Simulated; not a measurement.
Reaction (silylene formation by 1,1-elimination): `O=C=N[SiH2]Cl` → `N=C=O` + `[SiH]Cl`

Isolated molecules relaxed with PBE0-D4/def2-TZVP; ΔE leaves out vibrations. CCSD(T)/CBS is frozen-core, at the limit of the def2 triple- and quadruple-zeta sets. Functionals use def2-TZVPP. B3LYP here is the variant with VWN-RPA as its local correlation; programs differ in this. Each species was taken in one conformer, which may not be the lowest.

CCSD(T)/CBS gives +293.8 kJ/mol.

Another level gave +248.2 kJ/mol. Which?
A. CCSD(T)/def2-TZVPP
B. BLYP/def2-TZVPP
C. BLYP-D4/def2-TZVPP
D. B3LYP/def2-TZVPP

B. BLYP 248.2, CCSD(T)/def2-TZVPP 284.6, B3LYP 269.9, BLYP-D4 264.0 kJ/mol.

Largest T1 diagnostic among the species: 0.018.

From PBE to PBE0 (25 % exact exchange), in def2-TZVPP and without D4, ΔE moves by +20.1 kJ/mol. Leaving LDA and LC-ωPBE aside and taking each functional with its dispersion term where it has one, the values, not all of them listed here, spread over 46.4 kJ/mol, from BLYP-D4 to r2SCAN0-D4. LDA lies +32.4 kJ/mol from PBE without D4.

CCSD(T)/CBS has its own doubt, a few kJ/mol and more with outer-core shells, so smaller differences from it don't rank the levels.

Wall times of runs on species here (3 to 7 atoms): PBE0-D4/def2-TZVPP single point (3 runs), 0.91 to 5.5 s each; r2SCAN0-D4/def2-TZVPP single point (3 runs), 2.1 to 7 s each; LC-wPBE/def2-TZVPP single point (2 runs), 2.2 to 4.5 s each; PBE0-D4/def2-TZVP vibrational analysis (3 runs), 11 s to 3 min each. They ran on 2 threads (processor not recorded). The program was a development build.
